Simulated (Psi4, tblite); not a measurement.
Interaction energy of ClF ··· C6H6 (SMILES FCl and c1ccccc1), singlet. Monomers: optimised at B3LYP-D3(BJ) (def2-TZVP), held rigid. Orientation: a higher rigid-body minimum at GFN2-xTB. The monomers approach along the line of their centres of mass (distance R); nothing else relaxes.

Geometry at R = 3.28 Å (first 2 atoms: monomer A):
```
14

F      0.8205     0.0000     0.0000
Cl    -0.8205     0.0000     0.0000
C     -0.3750     1.1275    -3.2180
C      0.1543    -0.1560    -3.2922
C     -0.6875    -1.2597    -3.2121
C     -2.0577    -1.0807    -3.0579
C     -2.5870     0.2029    -2.9836
C     -1.7452     1.3065    -3.0637
H      0.2796     1.9873    -3.2803
H      1.2210    -0.2959    -3.4123
H     -0.2759    -2.2591    -3.2699
H     -2.7124    -1.9405    -2.9956
H     -3.6537     0.3428    -2.8636
H     -2.1569     2.3060    -3.0060
```

Methods: GFN2-xTB (tblite); MP2/aug-cc-pVDZ = DF-MP2/aug-cc-pVDZ, frozen core, counterpoise-corrected run with Psi4 1.11; HF/aug-cc-pVDZ, counterpoise-corrected (Psi4); SAPT0/jun-cc-pVDZ, frozen core (Psi4).

Interaction energies in kJ/mol:

| R / Å | GFN2-xTB | MP2/aug-cc-pVDZ | HF/aug-cc-pVDZ |
|---|---|---|---|
| 2.70 | 7.16 | 34.81 | 84.05 |
| 2.90 | -4.97 | 9.92 | 46.09 |
| 3.10 | -9.01 | -1.90 | 24.70 |
| 3.28 | -9.71 | -6.43 | 13.79 |
| 3.45 | -9.40 | -7.88 | 7.77 |
| 3.66 | -8.52 | -7.78 | 3.66 |
| 3.99 | -6.81 | -6.18 | 0.90 |
| 4.27 | -5.39 | -4.69 | 0.07 |
| 4.82 | -3.19 | -2.60 | -0.31 |
| 5.52 | -1.56 | -1.26 | -0.29 |
| 6.48 | -0.58 | -0.53 | -0.20 |
| 7.77 | -0.16 | -0.21 | -0.12 |

What does SAPT0/jun-cc-pVDZ give at the same points?

2.70: 42.39; 2.90: 15.95; 3.10: 2.87; 3.28: -2.52; 3.45: -4.61; 3.66: -5.19; 3.99: -4.45; 4.27: -3.54; 4.82: -2.13; 5.52: -1.15; 6.48: -0.56; 7.77: -0.26 (kJ/mol).
